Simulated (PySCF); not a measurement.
**How methods differ on the fine-structure interval of Fm⁸³⁺**

Fm⁸³⁺ [Ne] 3s2 3p5 [3p1/2^2 3p3/2^3, M_J = 3/2] → Fm⁸³⁺ [Ne] 3s2 3p5 [3p1/2^1 3p3/2^4, M_J = 1/2], as a difference of total energies. Computed with PySCF 2.14 in an uncontracted even-tempered set (17 s from 36 bohr⁻², ratio 2.4; 15 p from 46 bohr⁻², ratio 2.4; 4 d from 160 bohr⁻², ratio 2.6; 4 f from 240 bohr⁻², ratio 2.6), with the two-component X2C-1e Hamiltonian. Correlated levels: 1s2 frozen; the 48 highest virtual spinors dropped. "Screened" scales the spin-orbit matrix elements by Boettger's factors to mimic the two-electron term; Breit and QED terms are absent.

```tsv
method	fine-structure interval (cm⁻¹)
GHF (screened spin-orbit)	12791000
GMP2 (screened spin-orbit)	12790000
GHF (bare spin-orbit)	13122000
```
